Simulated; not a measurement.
Species: Pa19+. Configuration: [Xe] 4f14 5d4. Method: non-relativistic Kohn-Sham, LB94 model potential, spin-polarised, spherical densities, point nucleus; open shells are filled with parallel spins first (spin-orbit coupling, left out, can overturn this in heavy ions); relativity is left out, which matters for an element this heavy; computed with a radial shooting solver on a logarithmic mesh with Libxc functionals.

Unscreened Slater integrals over Kohn-Sham orbitals (eV). They are taken over the spin-up orbitals.

integral    value
F0(5d,5d)  30.011
F2(5d,5d)  16.063
F4(5d,5d)  11.085
F0(5d,5p)  30.979
F2(5d,5p)  16.598
G1(5d,5p)  21.063
G3(5d,5p)  13.447
F0(5d,5s)  31.406
G2(5d,5s)  16.387
F0(5d,4f)  37.642
F2(5d,4f)  10.783
F4(5d,4f)  5.3589
G1(5d,4f)  3.0672
G3(5d,4f)  3.2687
G5(5d,4f)  2.7538
F0(5p,5p)  32.084
F2(5p,5p)  17.402
F0(5p,5s)  32.572
G1(5p,5s)  22.669
F0(5p,4f)  39.669
F2(5p,4f)  12.108
G2(5p,4f)  3.4905
G4(5p,4f)  3.2936
F0(5s,5s)  33.091
F0(5s,4f)  40.646
G3(5s,4f)  3.6185
F0(4f,4f)  70.297
F2(4f,4f)  36.449
F4(4f,4f)  23.580
F6(4f,4f)  17.184

Derived for the open shells (J is the average intra-shell exchange parameter used in DFT+U). 5d: Racah B = F2/49 - 5 F4/441 = 0.2021 eV, C = 35 F4/441 = 0.8798 eV, C/B = 4.35, F4/F2 = 0.690, J = (F2 + F4)/14 = 1.939 eV.

Run time: the calculation behind this took 0.22 s of wall time on one thread (processor not recorded).
